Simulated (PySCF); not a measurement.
B(Cl)(H)(iPr) (C3H8BCl), SMILES CC(C)BCl. Atoms are numbered in the order given.

```xyz
13

B     -0.5104     0.7417     0.2550
Cl     0.6622     1.6837    -0.6536
H     -1.2721     1.3701     0.9508
C     -0.5979    -0.8199     0.1325
C     -0.8978    -1.4726     1.4933
C      0.5609    -1.5052    -0.5968
H     -1.5167    -0.9315    -0.4873
H     -1.1104    -2.5481     1.3786
H     -0.0341    -1.3805     2.1732
H     -1.7635    -1.0063     1.9894
H      0.7321    -1.0669    -1.5914
H      0.3687    -2.5831    -0.7243
H      1.4993    -1.3990    -0.0273
```

Coordinates come from a ωB97X-D3(BJ)/def2-SVP optimisation. Other conformers were not sampled.

Two levels are set side by side: PBE/pcSseg-1 (PySCF) and KT2/pcSseg-1 (PySCF). GIAO shifts against BF3 (¹¹B), HCl (³⁵Cl), TMS (¹H), TMS (¹³C) at the same level; non-relativistic, no solvent, atoms listed together averaged. Without spin–orbit terms, shifts of atoms bonded to Cl or Br come out too high at both levels. Differences are taken from unrounded values.

| quantity | KT2 | PBE | PBE minus KT2 |
|---|---|---|---|
| δ(¹¹B) of B1 (ppm) | 61.7 | 66.9 | 5.2 |
| δ(³⁵Cl) of Cl2 (ppm) | 310.4 | 334.2 | 23.8 |
| δ(¹H) of H3 (ppm) | 7.16 | 7.34 | 0.18 |
| δ(¹³C) of C4 (ppm) | 37.7 | 38.8 | 1.1 |
| δ(¹³C) of C5, C6 (ppm) | 20.7 | 21.3 | 0.6 |
| δ(¹H) of H7 (ppm) | 1.41 | 1.45 | 0.04 |

Rough cost on one machine, each run with all the roots and properties that it gave: KT2 against PBE within a factor of 2.
